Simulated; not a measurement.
Reactions of C$_{3}$H$_{7}$BO (`BC=C(C)O`).

Gas-phase electronic energies from the program, PBE0-D4/def2-TZVP geometries. CCSD(T)/CBS adds triple-zeta CCSD(T) − MP2 to the extrapolated MP2 energy (def2 sets, frozen cores). This one scheme is used for every species. Double bonds are as drawn, so ΔE can hold a change between cis and trans. Functionals use def2-TZVPP. For As, Br, Ga, Se outer-core shells are correlated without core-valence functions, which leaves a few kJ/mol of doubt a bond. Scalar relativity is left out up to krypton. One conformer a species, not always the lowest. Close contacts that the SMILES don't draw, and that count in the energies: H···B 1.36 Å in `B[As](C)[SiH3]`.

```json
{"reaction": "`B/C=C(\\C)O` + `Cl[SiH2][SeH]` → `B[Se][SiH2]Cl` + `C=C(C)O`", "MP2/CBS(def2) (kJ/mol)": "-51", "HF/CBS(def2) (kJ/mol)": "-41", "r2SCAN-D4 (kJ/mol)": "-40", "CCSD/CBS(def2) (kJ/mol)": "-50"}
{"reaction": "`B/C=C(\\C)O` + `C[AsH][SiH3]` → `B[As](C)[SiH3]` + `C=C(C)O`", "MP2/CBS(def2) (kJ/mol)": "-11", "HF/CBS(def2) (kJ/mol)": "70", "r2SCAN-D4 (kJ/mol)": "-4", "CCSD/CBS(def2) (kJ/mol)": "7"}
{"reaction": "`B/C=C(\\C)O` + H₂ → `B/C=C/O` + CH₄", "MP2/CBS(def2) (kJ/mol)": "-52", "HF/CBS(def2) (kJ/mol)": "-81", "r2SCAN-D4 (kJ/mol)": "-55", "CCSD/CBS(def2) (kJ/mol)": "-61"}
{"reaction": "`B/C=C(\\C)O` + `[CH3][Al]([CH3])[NH2]` → `B[NH][Al]([CH3])[CH3]` + `C=C(C)O`", "MP2/CBS(def2) (kJ/mol)": "-87", "HF/CBS(def2) (kJ/mol)": "-94", "r2SCAN-D4 (kJ/mol)": "-81", "CCSD/CBS(def2) (kJ/mol)": "-90"}
{"reaction": "`B/C=C(\\C)O` + `NBCBr` → `CNBCBr` + `B/C=C/O`", "MP2/CBS(def2) (kJ/mol)": "57", "HF/CBS(def2) (kJ/mol)": "44", "r2SCAN-D4 (kJ/mol)": "58", "CCSD/CBS(def2) (kJ/mol)": "52"}
{"reaction": "`B/C=C(\\C)O` + HCl → `C/C(O)=C/Cl` + BH₃", "MP2/CBS(def2) (kJ/mol)": "100", "HF/CBS(def2) (kJ/mol)": "94", "r2SCAN-D4 (kJ/mol)": "109", "CCSD/CBS(def2) (kJ/mol)": "99"}
{"reaction": "`B/C=C(\\C)O` + `C=C[NH][GaH2]` → `BNC=C` + `C/C(O)=[CH]/[GaH2]`", "MP2/CBS(def2) (kJ/mol)": "-62", "HF/CBS(def2) (kJ/mol)": "-58", "r2SCAN-D4 (kJ/mol)": "-57", "CCSD/CBS(def2) (kJ/mol)": "-63"}
{"reaction": "`B/C=C(\\C)O` + `[SiH3]N[SiH3]` → `CN([SiH3])[SiH3]` + `B/C=C/O`", "MP2/CBS(def2) (kJ/mol)": "54", "HF/CBS(def2) (kJ/mol)": "49", "r2SCAN-D4 (kJ/mol)": "55", "CCSD/CBS(def2) (kJ/mol)": "52"}
{"reaction": "`B/C=C(\\C)O` + `CC(F)Br` → `BCC(F)Br` + `C=C(C)O`", "MP2/CBS(def2) (kJ/mol)": "45", "HF/CBS(def2) (kJ/mol)": "37", "r2SCAN-D4 (kJ/mol)": "52", "CCSD/CBS(def2) (kJ/mol)": "39"}
{"reaction": "`B/C=C(\\C)O` + `OC[SiH2]Br` → `BOC[SiH2]Br` + `C=C(C)O`", "MP2/CBS(def2) (kJ/mol)": "-102", "HF/CBS(def2) (kJ/mol)": "-114", "r2SCAN-D4 (kJ/mol)": "-95", "CCSD/CBS(def2) (kJ/mol)": "-107"}
```

(1) Give the CCSD(T)/CBS values in the same order. (An estimate is asked.)

Largest T1 diagnostic: 0.014, for `C=C[NH][GaH2]`.

Answers

(1) The program gave: -50, -1, -56, -89, 53, 100, -63, 52, 43, -105 kJ/mol.

Wall-clock times of runs on species here (2 to 14 atoms): PBE0-D4/def2-TZVPP single point (25 runs), 0.05 to 4.3 s each on 2 to 4 threads; r2SCAN-D4/def2-TZVPP single point (25 runs), 0.2 to 7 s each on 2 to 4 threads; PBE0-D4/def2-TZVP relaxation (25 runs), 0.15 to 86 s each on 2 to 4 threads; PBE0-D4/def2-TZVP vibrational analysis (16 runs), 0.15 s to 2.8 min each on 2 to 4 threads; CCSD(T)/def2-TZVPP single point (25 runs), 0.1 s to 7.2 min each on 2 to 4 threads, plus one NVIDIA H100 GPU for 2 of the runs. They ran on various AMD EPYC, Arm Neoverse and Intel Xeon processors (where recorded). Some hosts and some GPUs were shared, and the program was a development build.
